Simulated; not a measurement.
Cu(C2H4)(vinyl) (C₄H₇Cu), 12 atoms. Hardware: 2 threads of AMD EPYC 7R13 on a shared host.

The 6-31G sets use Cartesian d functions. Correlated methods freeze 13 core orbitals.

Task: How many basis functions does each of these runs have, and roughly what does it cost? r2SCAN-D4/def2-TZVP, charge 0 triplet, energy, from earlier orbitals; PBE-D4/def2-SVP, charge 0 triplet, energy with a search over starts; PBE-D4/def2-TZVP, charge 1 doublet at the geometry of the charge 0 singlet, energy, from earlier orbitals; PBE-QIDH/def2-TZVP, charge 0 singlet, energy, from earlier orbitals; PBE-QIDH/def2-TZVP, charge 0 triplet, energy, from earlier orbitals; PBE-D4/def2-SVP, charge 0 singlet, energy, from earlier orbitals; PBE-D4/def2-TZVPD, charge 0 singlet, energy, from earlier orbitals; PBE0-D4/def2-SVP, charge 0 unrestricted singlet, energy with a search over starts; B3LYP-D4/6-31G, charge 0 triplet, energy; PBE0-D4/def2-TZVP, charge 0 singlet, energy, from earlier orbitals; RPA@PBE/def2-TZVP, charge 0 singlet, energy, from earlier orbitals; PBE-D4/def2-TZVP, charge 0 unrestricted singlet, energy, from earlier orbitals.

Result: Other jobs shared the machine, so times can vary by a factor of up to 3. A dash marks memory too small to be measured apart from the calling script's.

| run | functions | fitting or Cholesky vectors | wall time | peak host memory (GiB) |
| --- | --- | --- | --- | --- |
| PBE-D4/def2-SVP, charge 0 singlet, energy, from earlier orbitals | 122 | 1422 | 1.7 s | – |
| PBE0-D4/def2-SVP, charge 0 unrestricted singlet, energy with a search over starts | 122 | 1297 | 3.8 s | – |
| B3LYP-D4/6-31G, charge 0 triplet, energy | 79 | 1015 | 3.9 s | – |
| PBE-D4/def2-TZVPD, charge 0 singlet, energy, from earlier orbitals | 259 | 1522 | 4 s | – |
| PBE0-D4/def2-TZVP, charge 0 singlet, energy, from earlier orbitals | 211 | 1570 | 4.3 s | 0.61 |
| PBE-D4/def2-TZVP, charge 0 unrestricted singlet, energy, from earlier orbitals | 211 | 1481 | 4.6 s | – |
| PBE-D4/def2-TZVP, charge 1 doublet at the geometry of the charge 0 singlet, energy, from earlier orbitals | 211 | 1481 | 6 s | – |
| RPA@PBE/def2-TZVP, charge 0 singlet, energy, from earlier orbitals | 211 | 1604 | 6.5 s | – |
| PBE-D4/def2-SVP, charge 0 triplet, energy with a search over starts | 122 | 1422 | 6.5 s | – |
| PBE-QIDH/def2-TZVP, charge 0 singlet, energy, from earlier orbitals | 211 | 1604 | 7.5 s | 0.56 |
| r2SCAN-D4/def2-TZVP, charge 0 triplet, energy, from earlier orbitals | 211 | 1481 | 12 s | – |
| PBE-QIDH/def2-TZVP, charge 0 triplet, energy, from earlier orbitals | 211 | 1602 | 20 s | 0.78 |
